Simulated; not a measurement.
Start from `[SiH3]SB1BC1` and change one atom or group to get `OB1BC1`.

PBE0-D4/def2-TZVP geometries, multiplicity 1. Each molecule was computed in one conformer, which needn't be the lowest.

```
                                        property  `[SiH3]SB1BC1`
            HOMO–LUMO gap (PBE0/def2-TZVPP) / eV            5.52
             HOMO–LUMO gap (PBE/def2-TZVPP) / eV            3.41
              LUMO energy (PBE0/def2-TZVPP) / eV           -1.64
size of the dipole moment (B3LYP/def2-TZVPP) / D            2.23
             LUMO energy (B3LYP/def2-TZVPP) / eV           -1.80
              HOMO energy (PBE0/def2-TZVPP) / eV           -7.16
```

Task: Give the same properties after the change, and the shifts. (Estimate.)

Result: the program gave:
```csv
property,`OB1BC1`,shift
HOMO–LUMO gap (PBE0/def2-TZVPP) / eV,6.31,0.79
HOMO–LUMO gap (PBE/def2-TZVPP) / eV,4.14,0.73
LUMO energy (PBE0/def2-TZVPP) / eV,-0.82,0.82
size of the dipole moment (B3LYP/def2-TZVPP) / D,1.57,-0.66
LUMO energy (B3LYP/def2-TZVPP) / eV,-1.02,0.78
HOMO energy (PBE0/def2-TZVPP) / eV,-7.13,0.03
```

The zero-point energy changes by -32.2 kJ/mol with -9 modes. Dipoles are sizes alone; their direction can turn.

B3LYP here is the variant with VWN-RPA as its local correlation; programs differ in this.

Positive LUMOs are unbound, so they and the gaps depend on the basis.

Wall-clock times of runs on species here (8 to 11 atoms): PBE0-D4/def2-TZVPP single point (2 runs), 1.6 to 3.1 s each; PBE0-D4/def2-TZVP relaxation (2 runs), 17 to 38 s each; PBE0-D4/def2-TZVP vibrational analysis (2 runs), 60 s to 2.1 min each. They ran on 2 to 4 threads of Arm Neoverse V2 (where recorded). Some hosts were shared with other jobs. The program was a development build.
